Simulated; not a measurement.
Reactions of CH4MgO (`[CH3][Mg][OH]`).

Gas-phase electronic energies from the program, PBE0-D4/def2-TZVP geometries. CCSD(T)/CBS adds triple-zeta CCSD(T) − MP2 to the extrapolated MP2 energy (def2 sets, frozen cores). This one scheme is used for every species, atoms too. Functionals use def2-TZVPP. Open shells (•) are unrestricted, without spin–orbit coupling. Spin–orbit coupling would lower the free atoms: a little for C, O. Elements past krypton have def2 core potentials. Bonds to Br, Mg, Y are less sure, by a few kJ/mol each and by 10 to 20 or more in all where they break to atoms, as the def2 sets lack core-valence functions. Scalar relativity is left out up to krypton. One conformer a species, not always the lowest.

```tsv
reaction	CCSD(T)/CBS(def2) (eV)
`[CH3][Mg][OH]` + HBr → `[CH3][Mg][Br]` + H₂O	-0.97
`[CH3][Mg][OH]` + `[NH2][Y]([NH2])[OH]` → `C[O][Y]([NH2])[NH2]` + `[OH][MgH]`	?
`[CH3][Mg][OH]` + NH₃ → `[NH2][Mg][OH]` + CH₄	-0.70
`[CH3][Mg][OH]` + `C=C(O)S` → `C=C(S)OC` + `[OH][MgH]`	0.78
`[CH3][Mg][OH]` + H₂ → `[CH3][MgH]` + H₂O	1.14
`[CH3][Mg][OH]` + H₂S → `[OH][Mg][SH]` + CH₄	-1.52
`[CH3][Mg][OH]` + NH₃ → `[CH3][Mg][NH2]` + H₂O	?
`[CH3][Mg][OH]` → `[CH2]` (triplet) + `[OH][MgH]`	?
`[CH3][Mg][OH]` + CH₃SH → `C[S][Mg][OH]` + CH₄	-1.32
`[CH3][Mg][OH]` → C• + 4 H• + Mg (atom) + O•	24.28
```

Task: Fill in the missing values. (Best estimate.)

Result: the program gave: `[CH3][Mg][OH]` + `[NH2][Y]([NH2])[OH]` → `C[O][Y]([NH2])[NH2]` + `[OH][MgH]`: +0.93 eV; `[CH3][Mg][OH]` + NH₃ → `[CH3][Mg][NH2]` + H₂O: +0.68 eV; `[CH3][Mg][OH]` → `[CH2]` (triplet) + `[OH][MgH]`: +4.86 eV.

Largest T1 diagnostic: 0.013, for `C[O][Y]([NH2])[NH2]`.

Wall times of runs on species here (2 to 12 atoms): PBE0-D4/def2-TZVPP single point (20 runs), 0.05 to 8.5 s each; CCSD(T)/def2-TZVPP single point (20 runs), 0.1 s to 13 min each; PBE0-D4/def2-TZVP relaxation (20 runs), 0.15 s to 3.3 min each; PBE0-D4/def2-TZVP vibrational analysis (19 runs), 0.15 s to 7 min each. They ran on 2 to 4 threads of various AMD EPYC, Arm Neoverse and Intel Xeon processors (where recorded). Some hosts were shared, so the times are rough. The program was a development build.
